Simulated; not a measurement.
All-electron atom: Ce2+ in [Xe] 4f2. All-electron calculation, scalar-relativistic Kohn-Sham, SCAN, spin-polarised, spherical densities, finite nucleus; open shells are filled with parallel spins first (spin-orbit coupling, left out, can overturn this in heavy ions); meta-GGA in the generalised Kohn-Sham scheme; Fermi nuclear charge, rms radius 4.8771 fm. Program: a radial shooting solver on a logarithmic mesh with Libxc functionals.

Unscreened Slater integrals over Kohn-Sham orbitals (cm^-1). They are taken over the spin-up orbitals.

integral    value
F0(4f,4f)  172440
F2(4f,4f)   77826
F4(4f,4f)   48048
F6(4f,4f)   34351
F0(4f,5p)  126690
F2(4f,5p)   49160
G2(4f,5p)   31321
G4(4f,5p)   23060
F0(4f,5s)  140380
G3(4f,5s)   33198
F0(4f,4d)  207380
F2(4f,4d)   94345
F4(4f,4d)   59160
G1(4f,4d)  110700
G3(4f,4d)   68328
G5(4f,4d)   47991
F0(5p,5p)  110850
F2(5p,5p)   59885
F0(5p,5s)  118290
G1(5p,5s)   79315
F0(5p,4d)  138520
F2(5p,4d)   39261
G1(5p,4d)   11235
G3(5p,4d)   10864
F0(5s,5s)  127960
F0(5s,4d)  156500
G2(5s,4d)   17354
F0(4d,4d)  263540
F2(4d,4d)  134160
F4(4d,4d)   89643

Derived for the open shells (J is the average intra-shell exchange parameter used in DFT+U). 4f: F4/F2 = 0.617, F6/F2 = 0.441, J = (286 F2 + 195 F4 + 250 F6)/6435 = 6249 cm^-1.

Time and hardware: the calculation behind this took 0.39 s (wall time) on one thread (processor not recorded).
